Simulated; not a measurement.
The numbers below are computed, except where a source is named.
Isoelectronic series with 2 electrons, all held in the configuration [He], which need not be the ground one along the series. Code: a radial shooting solver on a logarithmic mesh with Libxc functionals. Model: scalar-relativistic Kohn-Sham, PBE, spin-polarised, spherical densities, point nucleus. Total energies (hartree) and mean radii <r> (bohr) (* marks an orbital that is empty in some or all of the ions):

ion     E (hartree)      2s*        1s
Sb49+   -2663.90037   0.1143   0.02825
Pr57+    -3619.1864  0.09682   0.02395
Ho65+    -4748.5749  0.08331   0.02063
Re73+    -6070.8669  0.07247   0.01794
Bi81+    -7611.7107  0.06348   0.01571
Pa89+    -9407.1347  0.05581   0.01379
Es97+   -11510.0033  0.04910   0.01211
Bh105+  -14003.0242  0.04306   0.01057
Mc113+  -17028.9500  0.03745  0.009134

Time and hardware: 9 timed runs behind this took 0.03 to 0.05 s of wall time each (median 0.04 s), on one thread (processor not recorded).
